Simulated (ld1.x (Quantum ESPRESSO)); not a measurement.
# carbon: excitation energies, all-electron against ultrasoft

C (Z = 6), ultrasoft, made with ld1.x (Quantum ESPRESSO) 7.5 (Wu–Cohen, scalar-relativistic). Core [He], reference 2s2 2p2. Waves: 2s (bound): rcut 0.80, rcutus 0.90 bohr; 2s channel at 0.15 Ry: rcut 0.80, rcutus 0.90 bohr; 2p (bound): rcut 2.65, rcutus 2.80 bohr; 2p channel at 0.95 Ry: rcut 2.65, rcutus 2.80 bohr. Local part: all-electron potential smoothed inside 0.80 bohr (lloc = -1). Core correction: none. Augmentation charge: PSQ, radius 0.80 bohr.

Energies are relative to the spin-unpolarised reference configuration 2s2 2p2; without spin polarisation the order of configurations can differ from experiment. Not all tests gave a result: test run stopped at test 7 of 7 (negative rho).

Its overlap operator is not positive definite in a basis up to 400 Ry (lowest eigenvalue p -92.41), so the file is unfit for use: the generalised eigenproblem breaks down once the basis is large enough, and its test numbers describe a broken file.

```tsv
valence configuration	charge	ΔE all-electron (eV)	error AE − PS (meV)
2s2 2p1	+1	10.816	-257
2s2 2p0	+2	34.888	+178
2s1 2p0	+3	82.933	+233
2s2 2p2.3	-0.3	-1.145	-29
2s0 2p4	0	16.882	+89
2s2 2p1.5	+0.5	3.942	-85
```

The ghost test of this file was not conclusive.

Cost: the calculation behind this took 1.2 s of wall time on one thread (processor not recorded).
